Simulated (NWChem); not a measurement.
```
           SMILES  formula  geometry optimised at
-  --------------  -------  ---------------------
A   C1C([SiH3])C1   C3H8Si          PBE0/def2-SVP
B   [Cl][AlH][Cl]   AlHCl2    PBE-D3(BJ)/def2-SVP
C  [NH2][Be][NH2]   BeN2H4          PBE0/def2-SVP
D             FBS    BH2SF    PBE-D3(BJ)/def2-SVP
```

Q: Rank by dipole moment, lowest first, as NWChem gives it at PBE0/6-31+G*. Flexible species stand in one conformer each, which need not be the lowest.

A: C (0.00 D), A (0.98 D), B (1.42 D), D (1.82 D)
